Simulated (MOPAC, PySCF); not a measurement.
[Ag(CO)(OH)], neutral singlet in the gas phase. 

Cartesian coordinates (Å):
```xyz
5

Ag    -0.1345     0.0723    -0.0122
O     -1.8458     0.8735    -2.4332
C     -1.2023     0.6093    -1.5320
O      0.9529    -0.4247     1.5231
H      0.9197    -1.3717     1.7149
```
Charge 0, multiplicity 1.

All levels are single points at this geometry (r2SCAN-D4/def2-SVP); Pople sets use spherical d functions. Orbital energies aren't observables, and empty levels follow the basis.

PM7 in MOPAC gives HOMO (eV) = -8.93.

Estimate the HOMO (eV) from each of these levels: B3LYP-D3(BJ)/def2-TZVP in PySCF; PBE-D3(BJ)/def2-TZVP in PySCF; TPSSh-D3(BJ)/def2-TZVP in PySCF; B3LYP/6-311+G** (LANL2DZ on Ag) in PySCF; B3LYP/6-31G* (LANL2DZ on Ag) in PySCF; B3LYP/LANL2DZ in PySCF; BP86/6-31G* (LANL2DZ on Ag) in PySCF; M06-2X/6-31G* (LANL2DZ on Ag) in PySCF; PBE/6-31G* (LANL2DZ on Ag) in PySCF; SVWN5/6-31G* (LANL2DZ on Ag) in PySCF; HF/6-31G* (LANL2DZ on Ag) in PySCF; PM6 in MOPAC.


```tsv
level	HOMO (eV)
B3LYP-D3(BJ)/def2-TZVP in PySCF	-6.85
PBE-D3(BJ)/def2-TZVP in PySCF	-5.80
TPSSh-D3(BJ)/def2-TZVP in PySCF	-6.29
B3LYP/6-311+G** (LANL2DZ on Ag) in PySCF	-6.78
B3LYP/6-31G* (LANL2DZ on Ag) in PySCF	-6.39
B3LYP/LANL2DZ in PySCF	-6.57
BP86/6-31G* (LANL2DZ on Ag) in PySCF	-5.52
M06-2X/6-31G* (LANL2DZ on Ag) in PySCF	-7.90
PBE/6-31G* (LANL2DZ on Ag) in PySCF	-5.40
SVWN5/6-31G* (LANL2DZ on Ag) in PySCF	-5.67
HF/6-31G* (LANL2DZ on Ag) in PySCF	-10.00
PM6 in MOPAC	-8.30
```
